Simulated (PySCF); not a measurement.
## RaO: frontier orbitals

PBE0 at R = 2.050 Å; Ra cc-pVTZ-X2C, O cc-pVTZ-DK; spin-free X2C with a Gaussian nucleus (PySCF 2.14). State: ¹Σ⁺ (singlet), closed shell. Only the outer orbitals are listed, counted within each symmetry.

| orbital | occ. | ε (eV) | on Ra (%) | main shells (%) |
| --- | --- | --- | --- | --- |
| 15σ | 2 | -35.31 | 99 | 99 Ra s |
| 16σ | 2 | -22.06 | 26 | 72 O s, 22 Ra p |
| 9π | 2 | -16.58 | 99 | 99 Ra p |
| 9π | 2 | -16.58 | 99 | 99 Ra p |
| 17σ | 2 | -14.74 | 74 | 70 Ra p, 20 O s |
| 10π | 2 | -5.06 | 20 | 80 O p, 16 Ra d |
| 10π | 2 | -5.06 | 20 | 80 O p, 16 Ra d |
| 18σ | 2 | -4.42 | 32 | 67 O p, 16 Ra d, 12 Ra p |
| 19σ | 0 | -1.55 | 99 | 86 Ra s, 10 Ra p |
| 11π | 0 | -0.19 | 100 | 83 Ra p, 17 Ra d |
| 11π | 0 | -0.19 | 100 | 83 Ra p, 17 Ra d |

Which are the highest filled and the lowest empty level, where do they sit, and how wide is the gap?

Highest filled 18σ at -4.42 eV (in %: 67 O p, 16 Ra d, 12 Ra p); lowest empty 19σ at -1.55 eV (in %: 86 Ra s, 10 Ra p); the gap at PBE0 is 2.87 eV.

| Property | Result |
| --- | --- |
| bond order (Mayer) | 2.11 |
| ⟨S²⟩ | 0.000 |
| charge on Ra (Mulliken, basis-dependent) | 0.64 |
| charge on Ra (Löwdin, basis-dependent) | 0.76 |
| dipole moment (positive dipole means Ra(−)O(+)) | -8.13 D |
| polarisability along the bond | 102.9 bohr³ |
| polarisability across the bond | 39.4 bohr³ |

Spin–orbit coupling is left out, which matters for elements this heavy, above all for dissociation energies.
